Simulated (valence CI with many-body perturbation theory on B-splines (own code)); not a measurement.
# Og XV: calculated level list

Level of theory: relativistic CI+MBPT: four valence electrons over a frozen Dirac-Fock core [Rn] 5f14, a basis of 7 s, 7 p, 8 d, 6 f, 4 g, 1 h functions for each j, with the one-electron correlation potential Σ1, the two-electron term Σ2, the three-electron term Σ3, Breit, model QED; selected CI, second order for the rest, scaled by the run's own slope (own B-spline code, finite nucleus).

No measured levels were compared; by estimate terms of the open shell hold to 2 to 4 % of their energy, and close levels can change places. Only levels of the ground parity were solved; by the run's estimate the other parity begins above the list, which can be wrong where configurations are misplaced. The start configuration was taken from a lighter ion of the sequence.

Levels 1 to 31 of 31, with energies above the lowest level, (6d3/2^4) J=0. "Leading %" is the weight of the configuration and term that name the level; weights of strongly mixed levels are sums over their largest components and can fall short, so below about 35 % the name and the second component can differ from the true leading terms, or belong to a minority configuration. In the jj column 3d3/2^4 stands for four electrons in 3d with j = 3/2. Lifetimes count E1, E2, E3, M1 and M2 decay at the calculated energies, and are blank where another channel may lead or the interval is too uncertain; long ones can be off by a factor of two.

```
No.  Configuration  Term  J  E (cm⁻¹)  Leading %      g  Lifetime              Leading jj
  1            6d4    3P  0       0.0         59                           6d3/2^4 (98 %)
  2            6d4    5D  1     61891         59  1.500    166 μs    6d3/2^3 6d5/2 (98 %)
  3            6d4    3F  4     78200         28  1.072              6d3/2^3 6d5/2 (98 %)
  4            6d4    5D  2     79166         36  1.219   8.40 ms    6d3/2^3 6d5/2 (93 %)
  5            6d4    3F  3     83667         29  1.131    391 ms    6d3/2^3 6d5/2 (94 %)
  6            6d4    5D  0    135560         66          62.4 μs  6d3/2^2 6d5/2^2 (97 %)
  7            6d4    5D  2    135770         51  1.275   91.2 μs  6d3/2^2 6d5/2^2 (94 %)
  8            6d4    3H  4    139810         40  1.152    162 μs  6d3/2^2 6d5/2^2 (98 %)
  9            6d4    5D  3    140890         49  1.181    161 μs  6d3/2^2 6d5/2^2 (93 %)
 10            6d4    3H  5    147240         67  1.087    309 μs  6d3/2^2 6d5/2^2 (99 %)
 11            6d4    3P  1    150170         41  1.096    158 μs  6d3/2^2 6d5/2^2 (95 %)
 12            6d4    1I  6    152090         52  1.078    139 ms  6d3/2^2 6d5/2^2 (99 %)
 13            6d4    3F  3    155460         44  1.075    229 μs  6d3/2^2 6d5/2^2 (97 %)
 14            6d4    3F  2    157010         31  1.094    495 μs  6d3/2^2 6d5/2^2 (96 %)
 15            6d4    3G  4    157360         54  1.036    704 μs  6d3/2^2 6d5/2^2 (98 %)
 16            6d4    3F  2    172330         51  0.981    114 μs  6d3/2^2 6d5/2^2 (96 %)
 17            6d4    3F  4    177960         64  1.193    392 μs  6d3/2^2 6d5/2^2 (96 %)
 18            6d4    1D  2    191250         41  1.130   1.04 ms  6d3/2^2 6d5/2^2 (92 %)
 19            6d4    3P  0    208200         58           218 μs  6d3/2^2 6d5/2^2 (80 %)
 20            6d4    5D  4    214080         37  1.170   70.4 μs    6d3/2 6d5/2^3 (95 %)
 21            6d4    3F  3    214650         42  1.202   62.4 μs    6d3/2 6d5/2^3 (96 %)
 22            6d4    3D  1    220260         51  0.982   50.2 μs    6d3/2 6d5/2^3 (96 %)
 23            6d4    3G  5    223030         66  1.144    127 μs    6d3/2 6d5/2^3 (99 %)
 24            6d4    3H  6    224970         52  1.087    148 μs    6d3/2 6d5/2^3 (99 %)
 25            6d4    3F  2    230220         47  1.055   77.9 μs    6d3/2 6d5/2^3 (94 %)
 26            6d4    3D  3    233710         35  1.091    105 μs    6d3/2 6d5/2^3 (97 %)
 27            6d4    1S  0    244020         77           137 μs    6d3/2 6d5/2^3 (77 %)
 28            6d4    3P  1    248740         88  1.420   83.2 μs    6d3/2 6d5/2^3 (97 %)
 29            6d4    3F  3    249840         65  1.066    120 μs    6d3/2 6d5/2^3 (98 %)
 30            6d4    1G  4    252010         64  1.054    101 μs    6d3/2 6d5/2^3 (96 %)
 31            6d4    1D  2    255070         59  1.129    111 μs    6d3/2 6d5/2^3 (88 %)
```

The ionisation energy to 6d3 4F_3/2 of the next ion comes out as 254.21 eV. All 31 levels together are meant to be complete up to 265230 cm⁻¹.

The run behind this took 91 s of wall time on one thread of Arm Neoverse V2. The host was shared, so the time is rough.
